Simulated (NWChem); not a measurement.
Species: AlH$_{3}$OCl$_{2}$; SMILES of its parts O.[AlH]([Cl])[Cl]

```xyz
7

Al    -0.1721    -0.6863     0.0000
H     -0.2656    -2.2539     0.0000
Cl     0.3916     0.3100     1.8074
Cl     0.3916     0.3100    -1.8074
O     -2.0176     0.0445     0.0000
H     -2.1166     0.6128     0.7817
H     -2.1166     0.6128    -0.7817
```
Atoms are numbered in this order, from 1.

Program: NWChem. STO-3G and 3-21G are far too small for this property and stand as cheap habits. The geometry was optimised at PBE0/def2-SVP. GIAO values for the isolated, static molecule; σ is the absolute isotropic shielding, δ = σ(reference) − σ with the isolated reference molecule computed at the same levels (1H: tetramethylsilane, 17O: water).

```csv
level,σ Al1 (ppm),δ H2 (ppm),σ Cl3 (ppm),δ O5 (ppm),δ H6 (ppm)
BHandHLYP/pcSseg-1,448.0,4.04,955.6,65.1,3.80
Hartree-Fock/STO-3G,511.7,2.69,1210.9,-21.3,2.76
"LDA (Slater exchange, VWN5)/pcSseg-1",…,…,…,…,…
```

Q: Complete the blanks.

A: 
- LDA (Slater exchange, VWN5)/pcSseg-1, σ Al1 (ppm): 399.8
- LDA (Slater exchange, VWN5)/pcSseg-1, δ H2 (ppm): 4.73
- LDA (Slater exchange, VWN5)/pcSseg-1, σ Cl3 (ppm): 882.9
- LDA (Slater exchange, VWN5)/pcSseg-1, δ O5 (ppm): 82.9
- LDA (Slater exchange, VWN5)/pcSseg-1, δ H6 (ppm): 3.16
